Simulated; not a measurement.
Q: The mean radii <r> (bohr) of the occupied orbitals of an atom or ion are listed with their occupations. All-electron calculation, scalar-relativistic Kohn-Sham, exchange-only LDA, spin-polarised, spherical densities, point nucleus. Program: a radial shooting solver on a logarithmic mesh with Libxc functionals.

| orbital | occ. | <r> |
|---|---|---|
| 1s up | 1 | 0.01254 |
| 1s down | 1 | 0.01254 |
| 2s up | 1 | 0.05123 |
| 2s down | 1 | 0.05126 |
| 2p up | 1 | 0.04794 |

Name the element and its charge. Open shells, if any, are filled with parallel spins first.

A: Z = 97, berkelium, charge +92: Bk92+ in [He] 2s2 2p1. The 1s radius gives Z: for a bare nucleus <r> = (2 gamma + 1)/(2Z) with gamma = sqrt(1 - (Z/c)^2), 0.01244 bohr for Z = 97, and screening makes it slightly larger (0.01254 here). The occupations add up to 5, and the charge is Z minus that.

Cost: the calculation behind this needed 0.06 s on one thread (processor not recorded).
